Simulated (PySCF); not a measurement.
Compound: Cu(NH3)(CN), CH3CuN2 (singlet state).
SMILES: `N#[C][Cu]<-[NH3]`

The closed-shell ground state was solved at several levels (PySCF, density fitting, gas phase, non-relativistic). Geometry: PBE0-D3(BJ)/def2-SVP; no solvent, vibrations or thermal averaging.

| level | basis functions | total energy (Eh) | HOMO (eV) | LUMO (eV) | gap (eV) | dipole (D) |
| --- | --- | --- | --- | --- | --- | --- |
| PBE0/def2-SVPD | 118 | -1789.2190 | -7.13 | -1.19 | 5.94 | 11.21 |
| PBE0/pcSseg-1 (pcSseg-2 on Cu) | 139 | -1789.5789 | -7.10 | -0.66 | 6.44 | 11.21 |
| PBE/pcSseg-1 (pcSseg-2 on Cu) | 139 | -1789.5928 | -5.67 | -1.55 | 4.12 | 10.89 |
| PBE/pcJ-1 (pcSseg-1 on Cu) | 156 | -1789.4004 | -5.54 | -1.53 | 4.01 | 11.03 |

Q: What might B3LYP/pcSseg-1 (pcSseg-2 on Cu) (139 basis functions) give for the same quantities?

A: Total energy -1790.0628 Eh, HOMO -6.92 eV, LUMO -1.05 eV, gap 5.87 eV, dipole 11.12 D.

Q: Over all these levels, which gives the widest orbital gap and which the narrowest?

A: PBE0/pcSseg-1 (pcSseg-2 on Cu) (global hybrid, 25 % exact exchange) has the widest, 6.44 eV, and PBE/pcJ-1 (pcSseg-1 on Cu) (GGA) the narrowest, 4.01 eV. Functional and basis both differ between the two, so the spread mixes both effects.

Q: In the pcSseg-1 (pcSseg-2 on Cu) basis, how does the gap go with the fixed share of exact exchange?

A: PBE (0 %) 4.12 eV; B3LYP (20 %) 5.87 eV; PBE0 (25 %) 6.44 eV. Each rise in the share widens the gap here.

Q: How far do the dipole and the HOMO energy spread over the levels?

A: The dipole runs from 10.89 to 11.21 D (mean 11.09 D) and the HOMO from -7.13 to -5.54 eV.

Wall time of the runs with 7 atoms in the input: B3LYP/pcSseg-1 Cu:pcSseg-2 NMR shielding, 9.4 s; PBE0/pcSseg-1 Cu:pcSseg-2 NMR shielding, 12 s; TDDFT PBE0/def2-SVPD, 13 s; PBE/pcSseg-1 Cu:pcSseg-2 NMR shielding, 16 s; PBE/pcJ-1 Cu:pcSseg-1 indirect spin-spin coupling, 18 s. They ran on one thread (processor not recorded). This isn't a like-for-like benchmark.
